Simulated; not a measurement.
`[F][SnH]([F])[O][SiH3]` + `N=C=O` → `O=C=[N][SnH]([F])[F]` + silanol at 298.15 K and 1 bar (ligand exchange at the Sn–O bond).

Program: an electronic-structure code. Geometries: PBE0-D4/def2-TZVP. ΔE: electronic, gas phase. CCSD(T)/CBS is the MP2 limit (def2-TZVPP, def2-QZVPP) plus CCSD(T) − MP2 in def2-TZVPP, frozen cores. This one scheme is used for every species. Elements past krypton have def2 core potentials. For Sn outer-core shells are correlated without core-valence functions, which leaves a few kJ/mol of doubt a bond. Each species was taken in one conformer, which may not be the lowest.

| species | CCSD(T)/CBS energy (Eh) | H − E (kJ/mol) | S (J/(mol·K)) |
| --- | --- | --- | --- |
| `[F][SnH]([F])[O][SiH3]` | -780.38706 | 129.9 | 403.7 |
| `N=C=O` | -168.51995 | 67.5 | 238.3 |
| `O=C=[N][SnH]([F])[F]` | -582.21667 | 85.9 | 383.0 |
| `O[SiH3]` | -366.69042 | 113.5 | 257.8 |

H − E and S are ideal-gas, rigid-rotor, harmonic terms from PBE0-D4/def2-TZVP, for one conformer and one mirror image of each species. 1 Eh = 2625.50 kJ/mol, R = 8.31446 J/(mol·K).

Task: By hand: ΔE, ΔH, ΔS and ΔG.

Result: ΔE = (-582.21667) + (-366.69042) − (-780.38706) − (-168.51995) = -0.00008 Eh = -0.2 kJ/mol. Δ(H − E) = 85.9 + 113.5 − 129.9 − 67.5 = 2.0, so ΔH = 1.8 kJ/mol. ΔS = 383.0 + 257.8 − 403.7 − 238.3 = -1.2 J/(mol·K). ΔG = 1.8 − 298.15 × (-1.2)/1000 = 2.2 kJ/mol.

Task: By hand: the equilibrium constant, and the temperature at which ΔG would vanish if ΔH and ΔS stayed fixed.

Result: log₁₀ K = −ΔG/(RT ln 10) = -0.4. ΔH and −TΔS have one sign here, so there is no such temperature. One of them is within its doubt of zero, so this could turn.

The number of gas molecules stays the same, so ΔS is small and ΔH decides. The sign of ΔG lies within the doubt. A doubt of 5 kJ/mol in ΔE shifts log₁₀ K by 0.9 here. Other conformers and mirror images would add mixing entropy, several J/(mol·K) or more a flexible species. Modes under 60 cm⁻¹, often nearly free rotors, make the harmonic entropy too high. These are equilibria of isolated gas molecules and say nothing of rates. Largest T1 diagnostic: 0.018 (customary marks: 0.02 for closed shells, 0.045 for open ones).

Wall times of runs on species here (4 to 9 atoms): PBE0-D4/def2-TZVPP single point (4 runs), 1 to 3.5 s each on 2 to 4 threads; CCSD(T)/def2-TZVPP single point (4 runs), 3.2 to 90 s each on 2 to 4 threads, plus one NVIDIA H100 GPU for one of the runs; PBE0-D4/def2-TZVP relaxation (4 runs), 6 to 48 s each on 2 to 4 threads, plus one NVIDIA H100 GPU for one of the runs; PBE0-D4/def2-TZVP vibrational analysis (4 runs), 16 to 71 s each on 2 to 4 threads, plus one NVIDIA H100 GPU for one of the runs. The processor was AMD EPYC 7R13 (where recorded). Some hosts and some GPUs were shared, and the program was a development build.
